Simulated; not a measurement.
glyoxal (C2H2O2), singlet, at a GFN2-xTB geometry.

Here is a job for the program.
Input:
```yaml
crystal:
  periodic: [false, false, false]
  atoms:
    - {symbol: C, position_ang: [0.02026430, 0.75833993, 0.00748046]}
    - {symbol: C, position_ang: [-0.02026430, -0.75833993, -0.00748046]}
    - {symbol: O, position_ang: [1.03960208, 1.38537393, 0.03158832]}
    - {symbol: H, position_ang: [-0.97907997, 1.22841153, -0.00597192]}
    - {symbol: O, position_ang: [-1.03960208, -1.38537393, -0.03158832]}
    - {symbol: H, position_ang: [0.97907997, -1.22841153, 0.00597192]}
basis:
  gaussian:
    orbitals: def2-SVP
hamiltonian:
  xc: b3lyp
```

Task: Estimate the total energy that B3LYP/def2-SVP returns for this input.

Result: -227.6491 Eh

Task: What number of basis functions does B3LYP/def2-SVP give?

Result: 66
